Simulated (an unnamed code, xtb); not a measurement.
## CH4BGaO: which of two structures lies lower

We compare a, a singlet given by its coordinates, with b, a singlet given by its coordinates. Both are isolated molecules in the gas phase, relaxed with B3LYP-D3(BJ)/def2-SVP.

a (Å):

```yaml
atoms:
  - { symbol: C, position_ang: [0.1971, -0.5219, -1.3626] }
  - { symbol: B, position_ang: [0.6566, -0.3434, 0.1358] }
  - { symbol: Ga, position_ang: [2.7246, 1.8793, 1.0710] }
  - { symbol: O, position_ang: [1.5343, 0.6042, 0.5149] }
  - { symbol: H, position_ang: [0.4251, -1.5476, -1.7061] }
  - { symbol: H, position_ang: [0.2045, -1.0888, 0.9919] }
  - { symbol: H, position_ang: [-0.9023, -0.4295, -1.4325] }
  - { symbol: H, position_ang: [0.6583, 0.1961, -2.0591] }
```

Close contacts (Å): C1–B2 1.58, B2–O4 1.35, Ga3–O4 1.83, C1–H5 1.11, C1–H7 1.11, C1–H8 1.10, B2–H6 1.22.

b (Å):

```xyz
8

C    -0.1033    1.0699   -0.2487
B    -0.1539   -0.4155   -0.6195
Ga    0.3394    1.2568    1.7798
O    -1.2592   -1.1529   -0.2743
H    -1.1778   -2.0826   -0.5150
H     0.7924   -0.9910   -1.1271
H     0.6387    1.6752   -0.7956
H    -1.0926    1.5682   -0.2526
```

Close contacts (Å): C1–B2 1.53, C1–Ga3 2.08, B2–O4 1.37, C1–H7 1.10, C1–H8 1.11, B2–H6 1.22, O4–H5 0.96.

Problem. Which of the two would you expect CCSD(T)/def2-TZVP electronic energies to favour?

Solution. Structure a; the calculation gives E(b) − E(a) = +112.1 kJ/mol.

How the difference moves with the method:

| level | geometry | E(b) − E(a) (kJ/mol) | departure from the last row (kJ/mol) | job, with rough time for the two |
| --- | --- | --- | --- | --- |
| B3LYP-D3(BJ)/def2-SVP | B3LYP-D3(BJ)/def2-SVP | +119.5 | +7.5 | optimisation, 46 s |
| HF/def2-TZVP | B3LYP-D3(BJ)/def2-SVP | +126.7 | +14.6 | part of the CCSD(T) run |
| MP2/def2-TZVP | B3LYP-D3(BJ)/def2-SVP | +113.3 | +1.2 | part of the CCSD(T) run |
| CCSD(T)/def2-TZVP | B3LYP-D3(BJ)/def2-SVP | +112.1 |  | single point, 93 s |

The levels shown agree on the order. The largest departure from CCSD(T)/def2-TZVP is that of HF/def2-TZVP, 14.6 kJ/mol. Levels run at GFN2-xTB geometries aren't shown.

With harmonic frequencies from B3LYP-D3(BJ)/def2-SVP (ideal gas, rigid rotor, one conformer each, 298.15 K, 1 atm): on the last row, ΔE + ΔZPE = +114.4 kJ/mol. A mode under 50 cm⁻¹ makes harmonic enthalpies and free energies unreliable, so none is given.

The correlated steps freeze 12 core orbitals; the filled d shell of Ga is correlated, in a basis made for valence electrons. Programs: unnamed code; the last row on 2 threads of Arm Neoverse V1 on a shared host.
